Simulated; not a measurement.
Es11+, 88 electrons, occupied as [Hg] 5f6 6p2 (the NIST ground configuration).

Method: scalar-relativistic Kohn-Sham, PBE, spin-polarised, spherical densities, finite nucleus; open shells are filled with parallel spins first (spin-orbit coupling, left out, can overturn this in heavy ions); Fermi nuclear charge, rms radius 5.85 fm (estimated from 0.836 A^(1/3) + 0.57 fm); computed with a radial shooting solver on a logarithmic mesh with Libxc functionals.

Energy parts (eV):
total: -918704.41
kinetic: 1116615.92
electron-nucleus: -2342447.01
Hartree: 321633.93
exchange-correlation: -14507.24

Orbitals (lengths in bohr, moments of r in powers of bohr; r(90%) holds 90 % of the orbital's charge):
| orbital | occ. | eigenvalue (eV) | r(90%) | <r^4> |
|---|---|---|---|---|
| 1s up | 1 | -139177.1 | 0.0228 | 1.312e-07 |
| 1s down | 1 | -139177.0 | 0.0228 | 1.312e-07 |
| 2s up | 1 | -26937.94 | 0.0802 | 0.00001729 |
| 2s down | 1 | -26937.83 | 0.0802 | 0.00001729 |
| 2p up | 3 | -21792.96 | 0.0799 | 0.00001707 |
| 2p down | 3 | -21792.81 | 0.0799 | 0.00001707 |
| 3s up | 1 | -7099.442 | 0.195 | 0.0006077 |
| 3s down | 1 | -7098.226 | 0.194 | 0.0006075 |
| 3p up | 3 | -5694.859 | 0.207 | 0.0007701 |
| 3p down | 3 | -5693.562 | 0.207 | 0.0007700 |
| 3d up | 5 | -4609.658 | 0.195 | 0.0006014 |
| 3d down | 5 | -4608.618 | 0.195 | 0.0006012 |
| 4s up | 1 | -2021.751 | 0.406 | 0.01181 |
| 4s down | 1 | -2020.911 | 0.406 | 0.01181 |
| 4p up | 3 | -1563.945 | 0.446 | 0.01706 |
| 4p down | 3 | -1563.219 | 0.446 | 0.01705 |
| 4d up | 5 | -1150.574 | 0.471 | 0.02098 |
| 4d down | 5 | -1149.758 | 0.471 | 0.02093 |
| 4f up | 7 | -730.3203 | 0.475 | 0.02149 |
| 4f down | 7 | -729.0950 | 0.475 | 0.02139 |
| 5s up | 1 | -606.1982 | 0.811 | 0.1912 |
| 5s down | 1 | -602.4429 | 0.808 | 0.1891 |
| 5p up | 3 | -458.9940 | 0.921 | 0.3157 |
| 5p down | 3 | -454.3395 | 0.917 | 0.3114 |
| 5d up | 5 | -316.1988 | 1.07 | 0.5603 |
| 5d down | 5 | -310.7373 | 1.06 | 0.5510 |
| 6s up | 1 | -225.6025 | 1.60 | 2.928 |
| 6s down | 1 | -218.9291 | 1.61 | 2.991 |
| 6p up | 2 | -180.8233 | 1.85 | 5.154 |
| 5f up | 6 | -180.6699 | 1.37 | 1.495 |
| 6p down | 0 | -174.7888 | 1.87 | 5.380 |
| 5f down | 0 | -174.4046 | 1.37 | 1.502 |

The highest occupied level is 5f up at -180.67 eV. Spin moment in Bohr magnetons: 8. The spin density at the nucleus is -100.4 e/bohr^3 (1s -8.5, 2s -2.4, 3s -35.9, 4s 37.9, 5s -123.4, 6s 31.8). The density falls to 0.001 e/bohr^3 at r = 2.51 bohr. Summed over all electrons, <r^2> = 26.37 bohr^2, which gives a Langevin (diamagnetic) susceptibility term of -20.9 x 10^-6 cm^3/mol.

The run behind this needed 0.32 s of wall time on one thread (processor not recorded).
